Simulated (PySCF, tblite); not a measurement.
Isomers of C4H11F3OSi2, one GFN2-xTB conformer each. Single-point energies are computed at PBE0/pcSseg-1 (PySCF, gas phase, no added dispersion term), electronic only.

```tsv
SMILES	GFN2-xTB relative energy (kJ/mol)
CC(C)(O[SiH2][SiH3])C(F)(F)F	0.0
COC[SiH2][SiH2]CC(F)(F)F	207.4
```

Conformers: `[CH3:1][C:2]([CH3:3])([O:4][SiH2:5][SiH3:6])[C:7]([F:8])([F:9])[F:10]` with C1–C2–O4–Si5 -160°, C2–O4–Si5–Si6 -173°; `[CH3:1][O:2][CH2:3][SiH2:4][SiH2:5][CH2:6][C:7]([F:8])([F:9])[F:10]` with C1–O2–C3–Si4 173°, O2–C3–Si4–Si5 -25°, C3–Si4–Si5–C6 -167°, Si4–Si5–C6–C7 -63°.

Task: What does PBE0/pcSseg-1 give for the same structures?

Result: 
| SMILES | PBE0/pcSseg-1 E (Eh) | PBE0/pcSseg-1 (kJ/mol) | GFN2-xTB (kJ/mol) | point group |
| --- | --- | --- | --- | --- |
| CC(C)(O[SiH2][SiH3])C(F)(F)F | -1111.95442 | 0.0 | 0.0 | C1 |
| COC[SiH2][SiH2]CC(F)(F)F | -1111.91353 | 107.4 | 207.4 | C1 |

Both levels put the same isomer lowest. As drawn, the lower has an Si–O bond, which the higher lacks; the higher has an Si–C bond, which the lower lacks.

Task: Which frontier levels, dipoles and rotational constants go with these structures?

Result: 
| SMILES | HOMO (eV, PBE0/pcSseg-1) | LUMO (eV) | dipole (D) | A, B, C (MHz) |
| --- | --- | --- | --- | --- |
| CC(C)(O[SiH2][SiH3])C(F)(F)F | -8.33 | -0.19 | 1.72 | 1733, 560.9, 522.7 |
| COC[SiH2][SiH2]CC(F)(F)F | -7.89 | 0.07 | 4.01 | 2114, 426.4, 392.6 |

Task: What happens when harmonic zero-point energies from GFN2-xTB frequencies are added?

Result: 
```
                      SMILES  ZPE (kJ/mol)  electronic (kJ/mol)  with ZPE (kJ/mol)
CC(C)(O[SiH2][SiH3])C(F)(F)F         368.5                  0.0                0.0
    COC[SiH2][SiH2]CC(F)(F)F         371.4                107.4              110.2
```

The zero-point energies span 2.9 kJ/mol. The order is unchanged.

Wall times with 21 atoms in the input: PBE0/pcSseg-1 NMR shielding in PySCF (2 runs), 75 s to 1.7 min each. They ran on one thread of Arm Neoverse N1 or Arm Neoverse V2. The times give a sense of scale. The hosts were shared, so the times are rough.
